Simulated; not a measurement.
Reactions of `FC[CH](F)[SnH3]`.

Isolated molecules relaxed with PBE0-D4/def2-TZVP; ΔE leaves out vibrations. CCSD(T)/CBS adds triple-zeta CCSD(T) − MP2 to the extrapolated MP2 energy (def2 sets, frozen cores). This one scheme is used for every species. DFT in def2-TZVPP. Elements past krypton have def2 core potentials. For Se, Sn outer-core shells are correlated without core-valence functions, which leaves a few kJ/mol of doubt a bond. Scalar relativity is left out up to krypton. One conformer a species, not always the lowest.

```json
{"reaction": "`FC[CH](F)[SnH3]` + `O[SiH2][SeH]` → `FCO[SiH2][SeH]` + `F[CH2][SnH3]`", "CCSD(T)/CBS(def2) (kcal/mol)": "7.3"}
{"reaction": "`FC[CH](F)[SnH3]` + `CCO` → `CCOCF` + `F[CH2][SnH3]`", "CCSD(T)/CBS(def2) (kcal/mol)": "3.2"}
{"reaction": "`FC[CH](F)[SnH3]` + `[CH3][AlH][SiH3]` → `[CH3][AlH][SiH2][SnH3]` + `FCCF`", "CCSD(T)/CBS(def2) (kcal/mol)": "?"}
{"reaction": "`FC[CH](F)[SnH3]` + `N=CS` → `N=C[S][SnH3]` + `FCCF`", "CCSD(T)/CBS(def2) (kcal/mol)": "?"}
{"reaction": "`FC[CH](F)[SnH3]` + `O=CO` → `O=C[O][SnH3]` + `FCCF`", "CCSD(T)/CBS(def2) (kcal/mol)": "-19.8"}
{"reaction": "`FC[CH](F)[SnH3]` + `F[SiH3]` → `F[SiH2][SnH3]` + `FCCF`", "CCSD(T)/CBS(def2) (kcal/mol)": "-11.8"}
{"reaction": "`FC[CH](F)[SnH3]` + `OCF` → `FC[O][SnH3]` + `FCCF`", "CCSD(T)/CBS(def2) (kcal/mol)": "-14.0"}
{"reaction": "`FC[CH](F)[SnH3]` + `OC(F)F` → `FCC(F)OC(F)F` + `[SnH4]`", "CCSD(T)/CBS(def2) (kcal/mol)": "5.7"}
```

Problem. Fill in the missing values. (An estimate is asked.)

Solution. The program gave: `FC[CH](F)[SnH3]` + `[CH3][AlH][SiH3]` → `[CH3][AlH][SiH2][SnH3]` + `FCCF`: -17.8 kcal/mol; `FC[CH](F)[SnH3]` + `N=CS` → `N=C[S][SnH3]` + `FCCF`: -22.1 kcal/mol.

Largest T1 diagnostic: 0.017, for `O=C[O][SnH3]`.

Wall times of runs on species here (5 to 13 atoms): PBE0-D4/def2-TZVPP single point (20 runs), 0.55 to 3.9 s each on 2 to 4 threads, plus one NVIDIA H100 GPU for one of the runs; PBE0-D4/def2-TZVP vibrational analysis (14 runs), 7.5 s to 2.4 min each on 2 to 4 threads. They ran on various AMD EPYC, Arm Neoverse and Intel Xeon processors (where recorded). Some hosts and some GPUs were shared with other jobs. The program was a development build.
